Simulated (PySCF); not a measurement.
Work out the structure from these simulated measurements.

Formula: C6H8ClNSi.

| Quantity | Value |
| --- | --- |
| Rotational structure | rotational constants A, B, C: 3.841, 0.533, 0.473 GHz [GFN2-xTB] |
| Dipole | 1.28 D [PBE0/pcSseg-1] |
| 13C NMR | chemical shifts (computed TMS as zero) by class: 165.6 (1 C), 154.6 (1 C), 143.9 (1 C), 140.1 (1 C), 137.0 (1 C), -8.1 (1 C) ppm [GIAO PBE0/pcSseg-1] |
| NMR, other nuclei | isotropic shieldings of nuclei other than C and H, by class: -114 (1 N), 398 (1 Si), 736 (1 Cl) ppm [GIAO PBE0/pcSseg-1] |
| 1H NMR | chemical shifts (computed TMS as zero) by class: 8.97 (1 H), 7.79 (1 H), 7.69 (1 H), 4.80 (2 H), 0.60 (3 H) ppm [GIAO PBE0/pcSseg-1] |

Gas-phase values; electronic properties from PySCF, density fitting. Levels stand in brackets. Isolated species at its GFN2-xTB geometry (one conformer only). NMR values are class means; diastereotopic atoms form classes of their own.

Question: What is the compound? Reason from the data.

Answer: Numbering: `[CH3:1][SiH2:2][c:3]1[cH:4][cH:5][c:6]([Cl:7])[cH:8][n:9]1`. Its formula, C6H8ClNSi, gives 4 degrees of unsaturation: 1 ring and 3 π bonds in the structure found (Kekulé form). 6 carbons fall into 6 classes; from least to most shielded: substituted aromatic carbon [C3] (165.6 ppm), aromatic CH next to a ring nitrogen [C8] (154.6 ppm), aromatic C–Cl carbon [C6] (143.9 ppm), aromatic CH carbon [C5] (140.1 ppm), aromatic CH carbon [C4] (137.0 ppm), Si-methyl carbon [C1] (-8.1 ppm). Hydrogen classes from least to most shielded: 1 H on an aromatic CH next to a ring nitrogen, C8 (8.97 ppm), 1 H on an aromatic CH carbon, C5 (7.79 ppm), 1 H on an aromatic CH carbon, C4 (7.69 ppm), 2 H on an SiH2 silicon, Si2 (4.80 ppm), 3 H on an Si-methyl carbon, C1 (0.60 ppm, a mean of values up to 0.8 ppm apart in this geometry). The other shieldings belong to: -114 ppm, pyridine-type nitrogen [N9]; 398 ppm, SiH2 silicon [Si2]; 736 ppm, aryl chlorine [Cl7]. The optimised geometry has point group C1 and is an asymmetric top. Structure: `c1c(ncc(c1)Cl)[SiH2]C`. Computed isomers that give other values at the same levels: `CC#CC[Si@@H](Cl)CC#N` (13C chemical shifts (computed TMS as zero) by class: 119.9 (1 C), 84.9 (1 C), 77.3 (1 C), 9.1 (1 C), 4.8 (1 C), 3.7 (1 C) ppm); `C/N=C/C1=CC=C(Cl)[SiH2]1` (13C chemical shifts (computed TMS as zero) by class: 170.1 (1 C), 159.5 (1 C), 155.9 (1 C), 151.3 (1 C), 150.1 (1 C), 43.6 (1 C) ppm). The assignments are read from this structure; whether some other isomer fits the data as well wasn't checked.

Conformer computed: `[CH3:1][SiH2:2][c:3]1[cH:4][cH:5][c:6]([Cl:7])[cH:8][n:9]1`: C1–Si2–C3–C4 170°.

Timing: 3 timed runs behind this (PBE0/pcSseg-1 NMR shielding; inputs of 17 atoms) took 39 to 69 s of wall time each, on one thread of various Arm Neoverse and Intel Xeon processors. The hosts were shared with other jobs, which can slow a run.
